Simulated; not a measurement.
Program: an electronic-structure code. Geometries: PBE0-D4/def2-TZVP. ΔE: electronic, gas phase. CCSD(T)/CBS is the MP2 limit (def2-TZVPP, def2-QZVPP) plus CCSD(T) − MP2 in def2-TZVPP, frozen cores. This one scheme is used for every species. Functionals use def2-TZVPP. HSE06 is defined as in plane-wave codes. Elements past krypton have def2 core potentials. For Sb outer-core shells are correlated without core-valence functions, which leaves a few kJ/mol of doubt a bond. One conformer a species, not always the lowest.

`Cl[BH][SbH2]` + CH₃OH → `OCBCl` + `[SbH3]`  (formal exchange of groups at a B–Sb bond)

Task: Is it downhill or uphill in electronic energy at CCSD(T)/CBS, and by how much? (Estimate.)

Result: the program gave: Nearly level: ΔE = +0.2 kcal/mol.

Task: What do these levels give: r2SCANh-D4, HSE06-D4, CAM-B3LYP-D4, ωB97X-V, r2SCAN0, HF/CBS(def2)? (Best estimate.)

Result: The calculation gave: r2SCANh-D4 -2.1, HSE06-D4 -1.4, CAM-B3LYP-D4 -3.1, ωB97X-V -2.2, r2SCAN0 -2.0, HF/CBS(def2) -1.3 kcal/mol.

Task: What do rigid-rotor, harmonic-oscillator terms from PBE0-D4/def2-TZVP frequencies (298.15 K, 1 bar) make of the CCSD(T)/CBS value? (An estimate is asked.)

Result: Computed: ΔZPE = -2.5 kcal/mol, ΔH = -2.4 kcal/mol, ΔS = -17 J/(mol·K), ΔG = -1.1 kcal/mol.

Largest T1 diagnostic among the species: 0.015.

At CCSD(T), def2-SVP lies −2.0 kcal/mol from the extrapolated value and def2-TZVPP −1.0 kcal/mol. Leaving LDA and LC-ωPBE aside and taking each functional with its dispersion term where it has one, the values, not all of them listed here, spread over 3.7 kcal/mol, from B97M-V to PBE-QIDH. LDA lies −3.3 kcal/mol from PBE without D4.

Wall-clock times of runs on species here (4 to 8 atoms): CCSD(T)/def2-SVP single point (4 runs), 0.3 to 2.4 s each; CAM-B3LYP-D4/def2-TZVPP single point (4 runs), 1.4 to 4.5 s each; PBE0-D4/def2-TZVP relaxation (4 runs), 1.9 to 25 s each; CCSD(T)/def2-QZVPP single point (2 runs), 8.5 to 87 s each. They ran on 2 threads of Arm Neoverse V1 or Arm Neoverse V2 (where recorded). Some hosts were shared, so the times are rough. The program was a development build.
